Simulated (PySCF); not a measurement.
**A survey of $^{17}$O NMR shifts**

Computed data (PySCF): σ from GIAO-PBE0/pcSseg-1, geometry from GFN2-xTB. Single conformer, no solvent, non-relativistic Hamiltonian, rapidly exchanging positions averaged.

Shieldings were converted by a linear fit to measured shifts: $^{17}$O: δ = 266.70 − 0.911σ (rms 10.7 ppm, 155 shifts, 12.2 ppm with the 3 outliers that the fit left out vs liquid water, solution or neat liquid). Occasional misses reach two or three times the rms, and more in compound classes unlike the fitted ones.

Q: Give the $^{17}$O shifts of `COC(=O)[C@@H]([SiH3])C#C[SiH2]F`, `O=S(=O)(Cl)c1cccs1`, `C=CS(=O)(=O)O`.

A: 
| compound | environment | δ (ppm) |
| --- | --- | --- |
| [CH3:1][O:2][C:3](=[O:4])[C@@H:5]([SiH3:6])[C:7]#[C:8][SiH2:9][F:10] | O4: ester carbonyl oxygen | 362.7 |
| [CH3:1][O:2][C:3](=[O:4])[C@@H:5]([SiH3:6])[C:7]#[C:8][SiH2:9][F:10] | O2: ester alkoxy oxygen | 135.8 |
| O=S(=O)(Cl)c1cccs1 | S=O oxygen (×2) | 236.7 |
| [CH2:1]=[CH:2][S:3](=[O:4])(=[O:5])[OH:6] | O4/5: S=O oxygen (×2) | 163.6 |
| [CH2:1]=[CH:2][S:3](=[O:4])(=[O:5])[OH:6] | O6: oxygen bonded to S, H | 153.4 |

Q: Order these by $^{17}$O shift, lowest first.
A. Cc1ncnnc1CO[SiH3]
B. CC[C@@H]1C=C(C(F)(F)F)C1=O
C. CSCc1ccco1
D. CC(=O)c1nccpc1C

A: A (-30.1 ppm, oxygen bonded to C, Si), C (245.0 ppm, aromatic ring oxygen), B (511.0 ppm, ketone oxygen), D (596.7 ppm, ketone oxygen).

Cost: 7 timed runs behind this (PBE0/pcSseg-1 NMR shielding; inputs of 10 to 19 atoms) took 11 s to 2.2 min of wall time each (median 81 s), on one thread of Arm Neoverse N1 or Intel Xeon at 2.7 GHz (where recorded). Some hosts were shared with other jobs, which can slow a run.
